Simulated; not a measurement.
Born–Oppenheimer molecular dynamics of H5NO2Si2 (10 atoms, charge 0, multiplicity 1). It starts from a relaxed structure.

Theory: RKS B3LYP-D4/STO-3G.

| Property | Result |
| --- | --- |
| ensemble | NVT, Nosé–Hoover chain |
| time step | 1 fs |
| steps asked | 310 |
| set temperature | 1000 K |
| thermostat | time constant 100 fs, chain length 3 (defaults) |
| seed | 870277 |

First frame:

```xyz
10
Properties=species:S:1:pos:R:3
O -1.337 -0.864 -1.199
Si 0.261 -1.045 -0.592
O 0.004 -2.520 0.265
N 0.454 0.274 0.596
Si -0.196 1.886 0.729
H -1.341 0.048 -1.663
H 0.937 -2.832 0.548
H 1.286 0.124 1.222
H 0.943 2.801 0.617
H -0.928 2.076 -0.520
```

(1) What does the run give?

(2) What happens to the structure?

(3) How do temperature and energy run in time?

Results:

(1) The run went to its last step.

```json
{
 "steps done": "310",
 "time covered": "310 fs",
 "mean temperature over the second half": "888 K",
 "spread of the potential energy over the second half": "20.4 meV per atom",
 "mean potential energy of the second half above the start": "90.3 meV per atom"
}
```

The conserved energy stayed within 3.5 meV per atom of its start (net change 0.97 meV per atom), so the integration is sound. The mean temperature of the second half is 11 % below the set value. A run of 0.31 ps of so small a system gives no equilibrium averages. Limits of this set-up: minimal basis.

(2) The same pairs are bonded in the first frame and the last. Pairs count as bonded within 1.25 times the sum of covalent radii (0.12 Å more for H–H). The details hang on the random start.

(3) 
```tsv
time (fs)	T (K)	potential energy less start (eV)	conserved less start (meV/atom)
0.0	1000	0.000	0.00
15.0	615	0.413	0.97
30.0	414	0.639	1.35
45.0	575	0.494	0.57
60.0	630	0.483	0.75
75.0	436	0.744	1.65
90.0	575	0.652	0.86
105.0	468	0.843	0.96
120.0	587	0.805	1.78
135.0	881	0.568	0.90
150.0	1015	0.497	0.69
165.0	636	0.965	2.44
180.0	772	0.867	1.51
195.0	1012	0.664	1.28
210.0	1022	0.698	1.68
225.0	635	1.132	1.85
240.0	731	1.065	0.91
255.0	788	1.069	2.69
270.0	954	0.926	0.69
285.0	1085	0.870	1.73
300.0	1138	0.891	2.38
```

Run time: 9.8 min on 1 thread of Arm Neoverse V2, with other jobs on the host, peak memory 0.1 GiB.
